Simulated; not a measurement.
Values are calculated unless marked as measured or tabulated.
Question: Coulomb parameter of the 5f shell of the mendelevium ion Md2+ in the model configuration [Rn] 5f11.5 7p1.5, as a second difference U = [E(n + 0.5) + E(n - 0.5) - 2 E(n)] / (0.5)^2 with all orbitals relaxed. "Bare": the charge of the atom changes with n. "Screened": the 7p shell takes up the change at fixed total charge, which measures U(5f,5f) + U(7p,7p) - 2 U(5f,7p). Code: a radial shooting solver on a logarithmic mesh with Libxc functionals. Model: scalar-relativistic Kohn-Sham, BLYP, spin-unpolarised, spherical densities, point nucleus. Estimate both.

Answer: U(bare) = 15.495 eV, U(screened by 7p) = 6.779 eV, against the Slater integral F0(5f,5f) = 24.299 eV with frozen orbitals.

Run times: 5 timed runs behind this needed 0.2 s of wall time each, on one thread (processor not recorded).
